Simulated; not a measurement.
Basis-set extrapolation for C2H8BNSi (`C=C([SiH3])BN`) (PBE0-D4/def2-TZVP geometry, frozen core). Multiplicity 1, RHF reference.

|  | def2-TZVPP | def2-QZVPP |
| --- | --- | --- |
| HF | -448.560892 | -448.577395 |
| MP2 correlation | -0.763693 | -0.814749 |
| CCSD(T) correlation | -0.851525 | not run |

Energies in hartree. Use E(X) = E(∞) + A·exp(−7.88·√X) for Hartree–Fock and E(X) = E(∞) + B·X^(−2.97) for correlation, with X = 3 and 4, and add CCSD(T) minus MP2 of the smaller set to the MP2 limit.

Question: What is the CCSD(T) energy at the basis-set limit?

Answer: HF limit: -448.577395 + (-0.016503) × 0.13774 = -448.57967. MP2 limit: -0.814749 + (-0.051056) × 0.74074 = -0.85257. Higher-order term: -0.851525 − (-0.763693) = -0.08783. Total: -449.52007 hartree, 282.6 kJ/mol below CCSD(T)/def2-TZVPP.

Wall-clock times of runs on this molecule (13 atoms): PBE0-D4/def2-TZVPP single point, 3.3 s; PBE0-D4/def2-TZVP vibrational analysis, 3.3 min. They ran on 4 threads of Arm Neoverse V1. The hosts were shared, so the times are rough. The program was a development build.
